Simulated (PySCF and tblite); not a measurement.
The numbers below are computed, except where a source is named.
**Conformer ensemble of C₇H₁₁F₃, numbered as in [F:1][C:2]([F:3])([F:4])[CH:5]1[CH2:6][CH2:7][CH2:8][CH2:9][CH2:10]1**

Free energies: PBE0-D3(BJ)/def2-SVPD on PBE0-D3(BJ)/def2-SVP structures plus GFN2-xTB thermal terms, symmetry and mirror images included. Conformers within 4 kcal/mol (GFN2-xTB free energy) were kept, 5 at most. GIAO shieldings: PBE0/pcSseg-1. Shifts are against TMS (¹H), TMS (¹³C), CFCl3 (¹⁹F) at the same level; of two unlike H on one atom, a is the less shielded. (PySCF 2.14, tblite 0.8.)

The 6-ring runs over atoms 5–6–7–8–9–10.

```
conformer                                       shape  symmetry  E(GFN2) kcal/mol  E(DFT) kcal/mol  G(298.15 K) kcal/mol  weight %  dipole D
        1  6-ring chair (all substituents equatorial)        Cs              0.00             0.00                  0.00      98.4      2.69
        2                     6-ring chair (C2 axial)        Cs              1.82             2.00                  2.42       1.6      2.44
```

Weights (%) against temperature:

```tsv
T (K)	1	2	S(mix) cal/mol/K
200	99.7	0.3	0.04
250	99.2	0.8	0.09
298.15	98.4	1.6	0.17
350	97.2	2.8	0.25
400	95.9	4.1	0.34
```

Averaged shifts at 298.15 K. ¹H: 1.78 (H6a/H10a, 2H), 1.70 (H7a/H9a, 2H), 1.54 (H8a, 1H), 1.50 (H5, 1H), 1.12 (H7b/H9b, 2H), 1.12 (H6b/H10b, 2H), 1.08 (H8b, 1H) ppm. ¹³C: 133.0 (C2), 43.5 (C5), 27.7 (C8), 27.2 (C7/C9), 26.7 (C6/C10) ppm. ¹⁹F: -91.7 (F1/F3/F4) ppm.

Coordinates of conformer 1 (Å):

```xyz
21

F     2.382    0.250   -1.665
C     2.374   -0.033   -0.355
F     3.107    0.907    0.255
F     3.018   -1.196   -0.199
C     0.970   -0.094    0.202
C     0.272    1.262    0.093
C    -1.144    1.200    0.654
C    -1.963    0.100   -0.012
C    -1.265   -1.251    0.098
C     0.151   -1.200   -0.464
H     1.097   -0.342    1.271
H     0.864    2.030    0.612
H     0.236    1.553   -0.971
H    -1.096    1.010    1.742
H    -1.636    2.177    0.533
H    -2.105    0.349   -1.079
H    -2.971    0.050    0.431
H    -1.845   -2.029   -0.422
H    -1.224   -1.553    1.160
H     0.112   -1.003   -1.549
H     0.656   -2.169   -0.336
```

Unscaled ¹⁹F shifts at such levels can be off by tens of ppm; differences between conformers or isomers are more reliable. Shifts are unscaled: against experiment ¹³C can be off by 15 ppm or more and ¹H by 0.8 ppm.

Search and properties took 3 min on 1 thread of Arm Neoverse V1, on a host shared with other jobs (rough), launched as `OMP_NUM_THREADS=1 python ens_run.py task.json out`.
